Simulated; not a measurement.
Reactions of CH6AsBOSi (`BC1O[AsH][SiH2]1`).

Isolated molecules relaxed with PBE0-D4/def2-TZVP; ΔE leaves out vibrations. CCSD(T)/CBS adds triple-zeta CCSD(T) − MP2 to the extrapolated MP2 energy (def2 sets, frozen cores). This one scheme is used for every species, atoms too. Open shells (•) are unrestricted, without spin–orbit coupling. Spin–orbit coupling would lower the free atoms: a little for B, C, O, Si. For As, Se outer-core shells are correlated without core-valence functions, so the limit isn't a true one: a few kJ/mol of doubt a bond, and 10 to 20 or more in all where bonds break to atoms. Scalar relativity is left out up to krypton. Each species was taken in one conformer, which may not be the lowest.

(1) Order these by ΔE at CCSD(T)/CBS, lowest first. (Estimate.)
A. `BC1O[AsH][SiH2]1` + H₂ → `C1O[AsH][SiH2]1` + BH₃
B. `BC1O[AsH][SiH2]1` + `OCO[SiH3]` → `BOCO[SiH3]` + `C1O[AsH][SiH2]1`
C. `BC1O[AsH][SiH2]1` + `F[SiH](F)F` → `B[Si](F)(F)F` + `C1O[AsH][SiH2]1`
D. `BC1O[AsH][SiH2]1` + `F[SiH2][SeH]` → `B[Se][SiH2]F` + `C1O[AsH][SiH2]1`
E. `BC1O[AsH][SiH2]1` → As• + B• + C• + 6 H• + O• + Si•
F. `BC1O[AsH][SiH2]1` + `[OH][Al]([OH])[F]` → `B[O][Al]([OH])[F]` + `C1O[AsH][SiH2]1`
G. `BC1O[AsH][SiH2]1` → `O[SiH]1CB[AsH]1`

Largest T1 diagnostic: 0.014, for `BC1O[AsH][SiH2]1`.

Results:

(1) G (-265.2 kJ/mol), B (-124.1 kJ/mol), F (-114.2 kJ/mol), D (-63.6 kJ/mol), A (+10.2 kJ/mol), C (+51.9 kJ/mol), E (+3627.9 kJ/mol).

Wall-clock times of runs on species here (2 to 12 atoms): PBE0-D4/def2-TZVP relaxation (13 runs), 0.15 to 40 s each; PBE0-D4/def2-TZVP vibrational analysis (9 runs), 0.15 s to 3.2 min each. They ran on 2 to 4 threads of various Arm Neoverse and Intel Xeon processors (where recorded). Some hosts were shared with other jobs. The program was a development build.
